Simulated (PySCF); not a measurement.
# Electronic absorption of CdCl2(NCMe)2

Compound: CdCl2(NCMe)2, C₄H₆CdCl₂N₂ (singlet state).
SMILES: `CC#[N]->[Cd]([Cl])([Cl])<-[N]#CC`

Theory: TDDFT B3LYP/def2-SVPD, vertical, gas phase, core orbitals frozen in the response, def2 core potentials past Kr in PySCF. Geometry: PBE0-D3(BJ)/def2-SVP; no solvent, vibrations or thermal averaging. Spin–orbit coupling is left out. Note that the optimisation stopped short of convergence; the values belong to its last geometry.

Task: Predict the UV-vis stick spectrum at this level.

Result: 

| state | E (eV) | ν̃ (cm⁻¹) | f | \|μ\| (D) | main configurations (H = HOMO, L = LUMO) |
| --- | --- | --- | --- | --- | --- |
| S1 | 5.03 | 40550 | 0.0054 | 0.53 | H→L (89%), H-1→L (10%) |
| S2 | 5.04 | 40650 | 0.0022 | 0.34 | H-1→L (89%), H→L (9%) |
| S3 | 5.18 | 41780 | 0.037 | 1.38 | H-2→L (98%) |
| S4 | 5.28 | 42580 | 0.031 | 1.25 | H-3→L (99%) |
| S5 | 6.22 | 50140 | 0.067 | 1.69 | H-4→L (57%), H-1→L+1 (27%) |
| S6 | 6.30 | 50780 | 0.0024 | 0.32 | H→L+1 (83%), H-1→L+1 (12%) |
| S7 | 6.36 | 51290 | 0.0074 | 0.55 | H→L+2 (45%), H-1→L+1 (30%) |
| S8 | 6.40 | 51580 | 0.0097 | 0.63 | H-2→L+1 (86%) |
| S9 | 6.41 | 51680 | 0.0013 | 0.23 | H-1→L+2 (78%), H→L+2 (10%) |
| S10 | 6.43 | 51830 | 0.024 | 0.99 | H-5→L (73%), H-3→L+1 (18%) |

Triplets (Tamm–Dancoff): T1 4.80 eV, H→L (96%); T2 4.83 eV, H-1→L (96%); T3 4.89 eV, H-2→L (96%); T4 5.03 eV, H-3→L (96%).

The lowest singlet comes at 247 nm (485 kJ/mol) in the ultraviolet; it is weak; its leading configuration is HOMO→LUMO (89%). The strongest level in the table is S5 at 6.22 eV (199 nm, f = 0.067). For S1 the Löwdin share of cadmium is at most 4% in HOMO and 26% in LUMO. Weighted by f, the mean energy of these states is 5.85 eV. Orbital energies (eV): HOMO-3 -7.85, HOMO-2 -7.74, HOMO-1 -7.64, HOMO -7.62, LUMO -1.63, LUMO+1 -0.55, LUMO+2 -0.45. Of the 10 states listed, 4 reach f = 0.01 and none stays under 0.0005. No computed singlet lies in the visible range (380 to 750 nm); the lowest, at 247 nm, stands 1.77 eV above its violet end (3.26 eV). The vertical ionisation energy (ΔSCF) is 9.74 eV, 3.32 eV above S10. Only the lowest 10 singlets were computed, as vertical energies without vibronic structure.

Time and hardware: the TDDFT B3LYP/def2-SVPD run behind this (15 atoms in its input) took 6.5 min (wall time) on one thread of Arm Neoverse V2, with a peak memory of 1.4 GiB. The host was shared with other jobs, which can slow a run.
